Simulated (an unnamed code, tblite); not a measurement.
Removing and adding an electron: C28H34, a nanocrystal cut from hexagonal diamond. Charge 0, multiplicity 1. Geometry: PBE-D4/def2-SVP. The unnamed code, gas phase; energy differences of separate SCF runs; the oxidised species was run as a doublet alone; the reduced species was run as a doublet alone.

```xyz
62

C     2.475   -0.745   -2.320
C     3.177   -0.772   -0.960
C     1.721   -2.607    0.062
C     2.211   -1.137    0.180
C     1.216    0.136   -2.279
C     1.591    1.634   -2.071
C    -0.235   -1.806   -1.353
C     0.206   -2.654   -0.138
C     0.238   -0.316   -1.157
C     0.977   -0.190    0.215
C     0.980    2.168   -0.774
C     1.393    1.312    0.438
C    -0.495   -2.100    1.116
C    -0.015   -0.623    1.353
C     0.654   -0.464    2.730
C     0.748    1.849    1.727
C     1.165    0.986    2.926
C    -1.760   -1.895   -1.510
C    -0.985    0.636   -1.133
C    -0.548    2.122   -0.897
C    -2.424   -1.308   -0.255
C    -2.017   -2.185    0.940
C    -1.979    0.187   -0.034
C    -1.228    0.337    1.312
C    -1.234    2.672    0.362
C    -0.779    1.816    1.553
C    -3.194    1.129   -0.034
C    -2.759    2.599    0.206
H     3.166   -0.372   -3.106
H     2.205   -1.778   -2.626
H     4.020   -1.497   -0.973
H     3.640    0.217   -0.757
H     2.230   -3.121   -0.780
H     1.982   -3.181    0.976
H     2.763   -1.009    1.136
H     0.675    0.023   -3.245
H     2.694    1.758   -2.050
H     1.230    2.249   -2.922
H     0.241   -2.221   -2.266
H    -0.119   -3.706   -0.299
H     1.305    3.218   -0.605
H     2.497    1.371    0.557
H    -0.190   -2.718    1.988
H     1.477   -1.200    2.843
H    -0.096   -0.731    3.505
H     1.078    2.899    1.886
H     2.271    1.006    3.022
H     0.762    1.427    3.862
H    -2.061   -2.958   -1.633
H    -2.096   -1.372   -2.427
H    -1.491    0.574   -2.118
H    -0.854    2.739   -1.769
H    -3.528   -1.334   -0.375
H    -2.313   -3.239    0.750
H    -2.546   -1.879    1.865
H    -1.918    0.049    2.131
H    -0.919    3.727    0.520
H    -1.255    2.204    2.479
H    -3.728    1.023   -1.003
H    -3.905    0.791    0.750
H    -3.073    3.248   -0.638
H    -3.244    3.013    1.115
```

The xTB rows come from tblite. Single mean-field runs in def2-SVP are fitted with def2-universal-jkfit. HOMO above LUMO, or a gap near zero within one spin, warns that the state may not be the lowest or that an electron is smeared out.

| level | −HOMO (eV) | vertical IE (eV) | −LUMO (eV) | vertical EA (eV) | HOMO–LUMO gap (eV) | IE − EA (eV) | remarks |
| --- | --- | --- | --- | --- | --- | --- | --- |
| GFN2-xTB | 9.97 | 11.81 | -0.01 | -1.84 | 9.97 | 13.65 | – |
| PBE0-D4/def2-SVP | 6.63 | 7.97 | -1.15 | -2.12 | 7.78 | 10.09 | HOMO above zero (-1 doublet) |
| ωB97M-V/def2-SVP | 8.83 | 8.44 | -2.76 | -2.83 | 11.59 | 11.26 | HOMO above zero (-1 doublet) |

(1) Estimate the rows for GFN1-xTB, PBE-D4/def2-SVP.

## Answers

(1) 
```
          level  −HOMO (eV)  vertical IE (eV)  −LUMO (eV)  vertical EA (eV)  HOMO–LUMO gap (eV)  IE − EA (eV)                                                                   remarks
       GFN1-xTB       11.17             13.03        3.37              1.61                7.80         11.42                                                                         –
PBE-D4/def2-SVP        5.44              7.41       -0.28             -1.65                5.72          9.06  HOMO above zero (-1 doublet), gap within one spin near zero (+1 doublet)
```

   A HOMO above zero means that the electron is unbound at that level or that self-interaction error raises the level; the energy of removing that electron tells which. Raw xTB energy differences between charge states are shifted by several eV; the methods need an empirical correction for them. Sets without diffuse functions give affinities that are too small. A negative affinity means that the extra electron isn't bound; its size then hangs on the basis.

Wall-clock times with 62 atoms in the input: PBE-D4/def2-SVP single point in the unnamed code (3 runs), 11 to 23 s each on one NVIDIA H100 GPU, with 2 threads; PBE0-D4/def2-SVP single point in the unnamed code (3 runs), 8.5 to 23 s each on one NVIDIA H100 GPU, with 2 threads; wB97M-V/def2-SVP single point in the unnamed code (3 runs), 17 to 37 s each on one NVIDIA H100 GPU, with 2 threads. They ran on 2 threads of AMD EPYC 7R13, plus one NVIDIA H100 GPU. Each time covers all that its run computed. The hosts and some GPUs were shared, so the times are rough. The unnamed code was a development build.
